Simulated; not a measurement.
`CC[Si](O)(F)F` → `O[SiH](F)F` + `C=C` at 400 K and 1 bar (β-hydride elimination).

Isolated molecules relaxed with PBE0-D4/def2-TZVP; ΔE leaves out vibrations. CCSD(T)/CBS is the MP2 limit (def2-TZVPP, def2-QZVPP) plus CCSD(T) − MP2 in def2-TZVPP, frozen cores. This one scheme is used for every species. One conformer a species, not always the lowest.

```
        species  CCSD(T)/CBS energy (Eh)  H − E (kJ/mol)  S (J/(mol·K))
`CC[Si](O)(F)F`               -643.77545           264.4          406.2
   `O[SiH](F)F`               -565.23707           100.0          320.8
          `C=C`                -78.48111           149.4          232.7
```

H − E and S are ideal-gas, rigid-rotor, harmonic terms from PBE0-D4/def2-TZVP, for one conformer and one mirror image of each species. 1 Eh = 2625.50 kJ/mol, R = 8.31446 J/(mol·K).

Problem. By hand: ΔE, ΔH, ΔS and ΔG.

Solution. ΔE = (-565.23707) + (-78.48111) − (-643.77545) = 0.05727 Eh = 150.4 kJ/mol. Δ(H − E) = 100.0 + 149.4 − 264.4 = -15.0, so ΔH = 135.4 kJ/mol. ΔS = 320.8 + 232.7 − 406.2 = 147.3 J/(mol·K). ΔG = 135.4 − 400 × (147.3)/1000 = 76.5 kJ/mol.

Problem. By hand: the equilibrium constant, and the temperature at which ΔG would vanish if ΔH and ΔS stayed fixed.

Solution. log₁₀ K = −ΔG/(RT ln 10) = -10.0. ΔG = 0 at ΔH/ΔS = 919 K.

The number of gas molecules changes by +1, which sets the sign of ΔS. A doubt of 5 kJ/mol in ΔE shifts log₁₀ K by 0.7 here. Other conformers and mirror images would add mixing entropy, several J/(mol·K) or more a flexible species. Modes under 60 cm⁻¹, often nearly free rotors, make the harmonic entropy too high. These are equilibria of isolated gas molecules and say nothing of rates. Largest T1 diagnostic: 0.011 (customary marks: 0.02 for closed shells, 0.045 for open ones).

Wall-clock times of runs on species here (6 to 12 atoms): PBE0-D4/def2-TZVPP single point (3 runs), 0.5 to 3.4 s each; MP2/def2-QZVPP single point (2 runs), 8 to 25 s each; PBE0-D4/def2-TZVP relaxation (3 runs), 2.9 to 30 s each; PBE0-D4/def2-TZVP vibrational analysis (3 runs), 12 s to 3.2 min each. They ran on 2 to 4 threads of AMD EPYC 7R13 or Arm Neoverse V2 (where recorded). Some hosts were shared, and the program was a development build.
